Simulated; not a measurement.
`[CH3][AlH][I]` and `[CH3][Al]([Cl])[I]` differ in one atom or group.

PBE0-D4/def2-TZVP geometries, multiplicity 1.

Elements past krypton have def2 core potentials.

```json
{"property": "size of the dipole moment (B3LYP/def2-TZVPP) / D", "`[CH3][AlH][I]`": "1.75"}
{"property": "HOMO energy (ωB97M-V/def2-TZVPP) / eV", "`[CH3][AlH][I]`": "-9.60"}
{"property": "HOMO energy (B3LYP/def2-TZVPP) / eV", "`[CH3][AlH][I]`": "-7.24"}
{"property": "HOMO–LUMO gap (PBE0/def2-TZVPP) / eV", "`[CH3][AlH][I]`": "6.07"}
{"property": "HOMO–LUMO gap (PBE/def2-TZVPP) / eV", "`[CH3][AlH][I]`": "4.20"}
{"property": "size of the dipole moment (PBE/def2-TZVPP) / D", "`[CH3][AlH][I]`": "1.69"}
```

(1) What does the change do to each property? (Estimate.)

Results:

(1) The calculation gave: 
```csv
property,`[CH3][Al]([Cl])[I]`,shift
size of the dipole moment (B3LYP/def2-TZVPP) / D,1.83,0.08
HOMO energy (ωB97M-V/def2-TZVPP) / eV,-9.94,-0.34
HOMO energy (B3LYP/def2-TZVPP) / eV,-7.55,-0.31
HOMO–LUMO gap (PBE0/def2-TZVPP) / eV,6.62,0.55
HOMO–LUMO gap (PBE/def2-TZVPP) / eV,4.73,0.53
size of the dipole moment (PBE/def2-TZVPP) / D,1.80,0.11
```

With PBE0 the HOMO falls by 0.33 eV and the LUMO rises by 0.22 eV, so the gap widens by about 0.55 eV. PBE moves the HOMO by -0.31 eV and ωB97M-V by -0.34 eV. Dipoles are sizes alone; their direction can turn.

B3LYP here is the variant with VWN-RPA as its local correlation; programs differ in this.

Spin–orbit coupling is left out; it splits and shifts lone-pair levels of the heavy atoms by tenths of an eV.

Positive LUMOs are unbound, so they and the gaps depend on the basis.

Wall times of runs on species here (7 atoms): PBE0-D4/def2-TZVPP single point (2 runs), 2.1 to 3.7 s each; B97M-V/def2-TZVPP single point (2 runs), 6.5 to 8 s each; wB97M-V/def2-TZVPP single point (2 runs), 8 to 14 s each; PBE0-D4/def2-TZVP relaxation (2 runs), 13 to 23 s each; PBE0-D4/def2-TZVP vibrational analysis (2 runs), 68 s to 2.1 min each. They ran on 2 threads (processor not recorded). The program was a development build.
